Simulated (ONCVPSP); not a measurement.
PBE ONCV dataset for Zn (Z = 30), fully relativistic all-electron reference.

* Element: Zn
* Generator: ONCVPSP 4.0.1
* Type: optimised norm-conserving Vanderbilt (ONCV)
* Functional: PBE
* Relativity: fully relativistic
* Frozen core: [Ne]
* Valence charge: 20
* Reference configuration: 3s2 3p6 3d10 (charge +2)
* Partial waves: 3s: rc 0.75 bohr, ncon 4, nbas 8, qcut 7.5 1/bohr, 2 projectors, debl 2.5 Ha; 3p: rc 0.75 bohr, ncon 3, nbas 6, qcut 8.7 1/bohr, 2 projectors, debl 2.5 Ha; 3d: rc 0.75 bohr, ncon 5, nbas 10, qcut 17.9 1/bohr, local
* Local potential: the d channel
* Core correction: none

Open shells are filled in proportion to 2j + 1.

In the s channel the program set the typed energies aside and used -5.515, 0.250 Ha. In the p channel the program set the typed energies aside and used -3.796, 0.250 Ha (j = l + 1/2; the other j can differ).

All-electron outer shells of the reference configuration (PBE, scalar-relativistic, ld1.x):

```json
{"shell": "3s", "level (eV)": "-150.11", "outermost node (bohr)": "0.28", "outermost maximum (bohr)": "0.59"}
{"shell": "3p", "level (eV)": "-104.31", "outermost node (bohr)": "0.25", "outermost maximum (bohr)": "0.59"}
{"shell": "3d", "level (eV)": "-30.86", "outermost node (bohr)": "–", "outermost maximum (bohr)": "0.57"}
```

(1) Estimate the cutoffs (Ha) at which the residual kinetic energy of the hardest occupied pseudo-wave falls to 1 and 0.1 mHa per electron.

(2) What does a ghost test show?

(3) Which valence shell sets the plane-wave cutoff?

(4) Tests: 3s2 3p6 3d10 4s2; 3s2 3p6 3d10 4s1; 3s2 3p6 3d9; 3s2 3p6 3d8. Which has the largest error in its energy relative to the reference configuration, and how large is it?

Answers

(1) 309 Ha and 409 Ha.

(2) No bound ghost flagged; GHOST(+) flags only above 600 eV.

(3) 3s: 309 Ha for 1 mHa per electron, against 148 Ha for 3d.

(4) 3s2 3p6 3d8, with -4.9 meV (all-electron minus pseudo) on +102.35 eV.

Timing: the ONCVPSP run behind this needed 5.2 s of wall time on one thread (processor not recorded).
